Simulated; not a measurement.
A set of 12 reactions (group exchange), with CCSD(T)/CBS values in kJ/mol:

```csv
reaction,ΔE
`FC(F)(F)[O][GeH2][Cl]` + `FC[SiH2]Br` → `[Cl][GeH2][SiH2]Br` + `FCOC(F)(F)F`,59.8
`N[SiH2]CBCl` + `[SbH3]` → `Cl[BH][SbH2]` + `C[SiH2]N`,18.2
`C[SiH](O)[SiH2]O` + `COCF` → `COC[SiH2]O` + `C[SiH](O)F`,-205.9
`CO[SiH]1C=N1` + `CC=N` → `N=C[SiH]1C=N1` + `COC`,160.8
`[CH3][Zn][CH](F)S` + `C=CC` → `C=CCC(F)S` + `[CH3][ZnH]`,8.3
`NB[SiH2]N` + CH₄ → `C[SiH2]BN` + NH₃,42.5
`N#COC(O)O` + CH₃OH → `OCC(O)O` + `N#CO`,-28.8
`C[SiH](Cl)S[SiH2]Cl` + `N=CCF` → `Cl[SiH2]S[SiH2]Cl` + `CC(F)C=N`,36.4
`C=COC(C)F` + `[CH3][GaH][Cl]` → `C=C[CH2][GaH][Cl]` + `CC(O)F`,-23.4
2 `O=BF` → `O=BB=O` + F₂,718.3
`[CH3][In]([NH2])[Cl]` + `CF` → `[CH3][In]([NH2])[CH2]F` + HCl,171.1
`C[SiH](O)[SiH2]O` + `CC(O)=S` → `CC(=S)[SiH2]O` + `C[SiH](O)O`,-142.8
```

Isolated molecules relaxed with PBE0-D4/def2-TZVP; ΔE leaves out vibrations. CCSD(T)/CBS adds triple-zeta CCSD(T) − MP2 to the extrapolated MP2 energy (def2 sets, frozen cores). Small cases extrapolate CCSD(T) itself. DFT in def2-TZVPP. B3LYP here is the variant with VWN-RPA as its local correlation; programs differ in this. Elements past krypton have def2 core potentials. For Br, Ga, Ge, In, Sb outer-core shells are correlated without core-valence functions, which leaves a few kJ/mol of doubt a bond. Scalar relativity is left out up to krypton. One conformer a species, not always the lowest.

Give the mean, mean absolute and largest difference (level minus CCSD(T)/CBS, kJ/mol) for: PBE-D4, r2SCAN-D4, PBE0-D4, B3LYP-D4, ωB97X-V, ωB97M-V, B2PLYP, PBE, MP2/def2-TZVPP, CCSD/def2-TZVPP, CCSD(T)/def2-TZVPP, HF/def2-QZVPP, MP2/def2-QZVPP, SCS-MP2/def2-QZVPP. (Estimate.)

The calculation gave: 
```csv
level,mean,mean absolute,largest
PBE-D4,0.1,15.5,-45.4
r2SCAN-D4,3.7,7.3,20.6
PBE0-D4,2.7,8.7,28.4
B3LYP-D4,2.9,6.6,14.9
ωB97X-V,2.6,7.1,20.2
ωB97M-V,1.8,4.0,9.6
B2PLYP,3.1,4.0,8.7
PBE,0.9,15.8,-44.2
MP2/def2-TZVPP,1.2,4.9,18.2
CCSD/def2-TZVPP,0.5,2.1,-6.3
CCSD(T)/def2-TZVPP,-1.2,4.1,-15.3
HF/def2-QZVPP,12.8,14.7,73.6
MP2/def2-QZVPP,1.8,6.2,26.5
SCS-MP2/def2-QZVPP,1.2,4.2,8.9
```

The largest T1 diagnostic in the set is 0.022, for `O=BB=O` (customary mark 0.02).

CCSD(T)/CBS is a level of theory with its own doubt, and the functionals carry their triple-zeta basis error, so these figures describe this set and don't rank the functionals.

Wall-clock times of runs on species here (2 to 13 atoms): PBE-D4/def2-TZVPP single point (46 runs), 0.25 to 12 s each on 2 to 4 threads, plus one NVIDIA H100 GPU for 3 of the runs; B97M-V/def2-TZVPP single point (36 runs), 0.55 to 75 s each on 2 to 4 threads; CCSD(T)/def2-QZVPP single point (10 runs), 0.95 to 87 s each on 2 to 4 threads, plus one NVIDIA H100 GPU for one of the runs; PBE0-D4/def2-TZVP vibrational analysis (36 runs), 1.4 s to 3.9 min each on 2 to 4 threads. They ran on various AMD EPYC, Arm Neoverse and Intel Xeon processors (where recorded). Some hosts and some GPUs were shared, and the program was a development build.
